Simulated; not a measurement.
Q: These are the eigenvalues of the occupied orbitals of an atom or ion with whole-number occupations (eV). Method: scalar-relativistic Kohn-Sham, LDA (Slater exchange, VWN5 correlation), spin-unpolarised, spherical densities, finite nucleus; Fermi nuclear charge, rms radius of each element as measured or else 0.836 A^(1/3) + 0.57 fm; computed with a radial shooting solver on a logarithmic mesh with Libxc functionals.

orbital  eigenvalue
1s        -138954.5
2s        -26796.89
2p        -21665.41
3s        -6970.237
3p        -5569.505
3d        -4485.722
4s        -1896.706
4p        -1440.366
4d        -1027.910
4f        -607.8080
5s        -484.7793
5p        -338.0397
5d        -196.7845
6p         -79.6465
5f         -66.4259
6f         -20.5053

Which element is it, and in what charge state? The configuration may be excited.

A: Z = 99, einsteinium, charge +4: Es4+ in [Xe] 4f14 5d10 5f9 6p6 6f2. The list shows which subshells hold electrons but not how many an open one holds; the 1s level, -5106.5 hartree, gives Z - s = 101.1 by -(Z - s)^2/2, which with screening and relativity narrows Z to a few neighbours, and the depths of the outer levels then fix element, charge and occupations together.

Run time: the run behind this took 0.17 s on one thread (processor not recorded).
